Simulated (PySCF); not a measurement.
Match the calculated data to a structure.

All candidates are C9H7N.

- UV, first state: lowest singlet excitation: 4.64 eV (267 nm, f = 0.656) [TDDFT CAM-B3LYP/def2-SVPD]
- Polarisability: 119.6 au [CAM-B3LYP/def2-SVPD]
- Dipole: 5.48 D [CAM-B3LYP/def2-SVPD]
- NMR, other nuclei: isotropic shieldings of nuclei other than C and H, by class: -62 (1 N) ppm [GIAO PBE0/pcSseg-1]
- Rotational structure: rotational constants A, B, C: 5.119, 0.606, 0.542 GHz [PBE0-D3(BJ)/def2-SVP]
- 13C NMR: chemical shifts (computed TMS as zero) by class: 158.0 (1 C), 138.0 (1 C), 137.6 (1 C), 134.7 (2 C), 133.2 (2 C), 123.3 (1 C), 101.3 (1 C) ppm [GIAO PBE0/pcSseg-1]

Electronic properties: PySCF, gas phase, density fitting. Levels stand in brackets. Isolated species at its PBE0-D3(BJ)/def2-SVP geometry (one conformer only). Each NMR value is the plain mean over a class of atoms that symmetry, rotation or inversion makes alike.

Problem. Which candidate is it?
A. `c1ccc2ncccc2c1`
B. `N#C/C=C/c1ccccc1`
C. `C#CC#CCn1cccc1`
D. `C=Cc1ccccc1C#N`
E. `N#Cc1ccc2c(c1)CC2`

Solution. B. It is `N#C/C=C/c1ccccc1`. Numbering: `[N:1]#[C:2]/[CH:3]=[CH:4]/[c:5]1[cH:6][cH:7][cH:8][cH:9][cH:10]1`. Its formula, C9H7N, gives 7 degrees of unsaturation: 1 ring and 6 π bonds in the structure found (Kekulé form). 9 carbons fall into 7 classes; from least to most shielded: alkene CH carbon [C4] (158.0 ppm), substituted aromatic carbon [C5] (138.0 ppm), aromatic CH carbon [C8] (137.6 ppm), aromatic CH carbon [C7/C9] (134.7 ppm, 2 C), aromatic CH carbon [C6/C10] (133.2 ppm, 2 C, up to 9.6 ppm apart in this geometry), nitrile carbon [C2] (123.3 ppm), alkene CH carbon [C3] (101.3 ppm). The other shieldings belong to: -62 ppm, nitrile nitrogen [N1]. S1 is mainly HOMO→LUMO (weight 0.95); the largest Löwdin shares of the orbital it empties are 0.17 on an alkene CH carbon, 0.14 on the substituted aromatic carbon, 0.14 on an aromatic CH carbon and 0.11 on an alkene CH carbon, of the orbital it fills 0.19 on an alkene CH carbon, 0.17 on an alkene CH carbon, 0.10 on an aromatic CH carbon and 0.09 on the substituted aromatic carbon. The optimised geometry has point group Cs and is an asymmetric top.

The others, at the same levels:
- `c1ccc2ncccc2c1` fails: its computed static isotropic polarisability is 110.8 au (against 119.6 au), rotational constant A is 3.156 GHz (against 5.119 GHz) and smallest rotational constant is 0.907 GHz (against 0.542 GHz).
- `C=Cc1ccccc1C#N` fails: it has 9 carbon classes against 7; its computed 13C shifts are 145.5 (1 C), 141.3 (1 C), 140.0 (1 C), 137.1 (1 C), 133.1 (1 C), 128.4 (1 C), 124.7 (1 C), 123.0 (1 C), 116.6 (1 C) ppm, static isotropic polarisability is 112.9 au (against 119.6 au) and rotational constant A is 1.647 GHz (against 5.119 GHz).
- `N#Cc1ccc2c(c1)CC2` fails: it has 9 carbon classes against 7; its computed 13C shifts are 155.2 (1 C), 150.6 (1 C), 138.9 (1 C), 132.9 (1 C), 128.3 (1 C), 124.9 (1 C), 116.7 (1 C), 31.6 (1 C), 31.0 (1 C) ppm, lowest singlet excitation is 5.11 eV (243 nm, f = 0.041) (against 4.64 eV) and static isotropic polarisability is 106.9 au (against 119.6 au).
- `C#CC#CCn1cccc1` fails: its computed static isotropic polarisability is 115.7 au (against 119.6 au), rotational constant A is 3.583 GHz (against 5.119 GHz) and dipole moment is 1.60 D (against 5.48 D).

Each candidate is one conformer, not necessarily the lowest. Dipoles, sizes and rotational constants follow the conformer. The torsions of the flexible species, by atom-mapped SMILES:
- `[N:1]#[C:2]/[CH:3]=[CH:4]/[c:5]1[cH:6][cH:7][cH:8][cH:9][cH:10]1`: C3–C4–C5–C6 1°
- `[CH2:1]=[CH:2][c:3]1[cH:4][cH:5][cH:6][cH:7][c:8]1[C:9]#[N:10]`: C1–C2–C3–C4 11°
- `[CH:1]#[C:2][C:3]#[C:4][CH2:5][n:6]1[cH:7][cH:8][cH:9][cH:10]1`: C4–C5–N6–C7 86°

Wall-clock times with 17 atoms in the input: PBE0/pcSseg-1 NMR shielding (3 runs), 33 to 48 s each; PBE0-D3(BJ)/def2-SVP geometry optimisation (4 runs), 43 s to 2.2 min each; TDDFT CAM-B3LYP/def2-SVPD (5 runs), 55 s to 6.7 min each. They ran on one thread of Arm Neoverse V1 (where recorded). This isn't a like-for-like benchmark. Some hosts were shared, so the times are rough.
